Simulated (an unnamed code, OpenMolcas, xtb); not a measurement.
**C3H3BN2 (SMILES CB(C#N)C#N): methods side by side**

The species is C3H3BN2 (9 atoms), meant as a singlet with charge 0. SMILES: `CB(C#N)C#N`. The coordinates come from a PBE0-D4/def2-TZVP relaxation.

Each level gives the dipole moment (D). The values are calculated.

| level | kind | program | value (D) | CPU time |
| --- | --- | --- | --- | --- |
| GFN1-xTB | semi-empirical | xtb | 3.68 | – |
| HF/def2-SVP | Hartree–Fock | OpenMolcas | 3.69 | – |
| SVWN5/def2-SVP | LDA | OpenMolcas | 3.59 | – |
| revPBE/def2-SVP | GGA | OpenMolcas | 3.45 | – |
| r2SCAN/def2-SVP | meta-GGA | OpenMolcas | 3.60 | – |
| M06-2X/def2-SVP | hybrid meta-GGA | OpenMolcas | 3.57 | – |
| MP2/def2-SVP | perturbation theory | unnamed code | 3.40 | 13 s |

The values span 3.40 to 3.69 D. Magnitudes only. Times are those of the runs behind each value, whatever else they computed, on shared processors: orders of magnitude only.

Hardware used for the timed runs behind this: one thread of Arm Neoverse V1 or Intel Xeon Platinum 8259CL (Skylake/Cascade Lake). The hosts were shared, and the unnamed code was a development build.
